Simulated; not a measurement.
A nudged elastic band was laid between two geometries of CH$_{3}$BClFO (8 atoms, charge 0, multiplicity 1).

Theory: RKS PBE0/cc-pVDZ.

```json
{
  "movable images": "9",
  "climbing image": "yes",
  "spring": "5.0 eV/Å²",
  "optimiser": "quadratic models (default)",
  "start path": "through a guess of the saddle point",
  "force threshold": "0.05 eV/Å",
  "iteration limit": "28",
  "end points": "relaxed"
}
```

Initial state:

```xyz
8
Properties=species:S:1:pos:R:3
B -0.347 1.332 0.178
O 0.553 0.327 0.358
C 0.262 -0.959 -0.037
F 0.518 -1.780 0.993
Cl 1.308 -1.413 -1.411
H -1.419 1.092 -0.327
H -0.001 2.420 0.552
H -0.782 -1.076 -0.362
```

Final state:

```xyz
8
Properties=species:S:1:pos:R:3
B -0.347 1.332 0.178
O 0.556 0.329 0.349
C 0.263 -0.958 -0.038
F 0.520 -1.774 0.996
Cl 1.304 -1.422 -1.412
H 0.003 2.422 0.543
H -1.425 1.091 -0.312
H -0.782 -1.077 -0.359
```

(1) Which bonds break or form, and what moves?

(2) What energy profile does the band end with?

(3) What is the geometry of the highest image?

(4) What are the harmonic wavenumbers there?

The band took 15 iterations and of the order of 11 core-minutes.

Answers

(1) No bond is made or broken. The dihedral H6–B1–O2–C3 goes from 0 to -180°. The two ends are copies of one structure, up to a mirror image or an exchange of like atoms.

(2) The run converged. The highest image is number 3 of 0 to 10, 0.58 eV above the ends, which have the same energy within 2 meV. A vibrational analysis at the climbing image gives one clearly imaginary mode, 426i cm⁻¹: a first-order saddle point.

```csv
image,path coordinate (Å),energy (eV),dihedral H6–B1–O2–C3 (°)
0,0.00,0.00,0
1,0.51,0.11,22
2,1.03,0.39,51
3,1.54,0.58,89
4,2.06,0.39,129
5,2.59,0.12,164
6,3.11,0.07,176
7,3.63,0.05,176
8,4.16,0.03,179
9,4.68,0.01,-179
10,5.20,0.00,-180
```

(3) 
```xyz
8
Properties=species:S:1:pos:R:3
B -0.348 1.394 0.143
O 0.202 0.199 0.549
C 0.209 -1.045 0.035
F 0.738 -1.874 0.945
Cl 1.222 -1.136 -1.470
H -1.478 1.651 0.492
H 0.336 2.160 -0.493
H -0.789 -1.405 -0.257
```

(4) 426i, 86, 171, 365, 392, 561, 734, 981, 1021, 1065, 1169, 1262, 1280, 1384, 1385, 2578, 2678, 3110 cm⁻¹.

Run time: 11 min on 1 thread of Intel(R) Xeon(R) Platinum 8488C (Sapphire Rapids) (shared host), peak memory 0.2 GiB.
